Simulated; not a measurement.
Relaxations of different proposals for one formula. Al2H4O5, drawn as [OH][Al]([OH])[O][Al]([OH])[OH]. Multiplicity 1 throughout.

Atoms are numbered as in this geometry, which each start damages in one way:

```xyz
11

O     -3.1093     0.2857    -0.2930
Al    -1.4547    -0.5292    -0.3504
O     -1.4674    -2.3449    -0.6920
O     -0.2222     0.0561     0.8925
Al     1.3770     0.4648     0.0642
O      2.8655    -0.4174     0.6454
O      1.5895     2.2485    -0.3716
H     -3.0010     1.2426    -0.5282
H     -1.3899    -2.7958     0.1923
H      3.3136    -0.9481    -0.0545
H      1.4989     2.7378     0.4952
```
Charge 0, spin multiplicity 1.

A. bond O4-Al5 stretched by 0.5 A
B. bond O6-H10 stretched by 0.9 A
C. H8 moved onto Al5
D. H9 moved onto O6
E. bond Al2-O3 stretched by 1.4 A
F. positions of Al2 and O7 exchanged

Task: Say which proposals end with the intended bond graph after optimisation with PBE0/def2-TZVP, restricted.

Result: A, B, E. The others end as: C → lost O–H; formed O–Al, O–H (bonds: 7 Al–O, 4 H–O); D → lost O–H; formed O–Al, O–H (bonds: 7 Al–O, 4 H–O); F → lost O–Al, Al–O, O–H; formed O–O, Al–Al, Al–H, O–O (bonds: 1 Al–Al, 1 Al–H, 4 Al–O, 3 H–O, 2 O–O).

```csv
,first stationary point,ΔE (kcal/mol)
A,very flat minimum,0.0
B,very flat minimum,0.0
C,very flat minimum,1.2
D,minimum,15.0
E,very flat minimum,0.0
F,minimum,266.2
```

ΔE is the electronic energy of the final structure above the lowest one found. Bonds are judged by distance (1.2 times the sum of covalent radii, 1.32 for bridging hydrogen, 1.5 where pieces are held stiffly; atoms across a flat four-ring of two O, N, S or halogen bridges, and doubly bridged s-block atoms, are not joined). An optimiser finds the nearest stationary point, so a lower structure may exist.
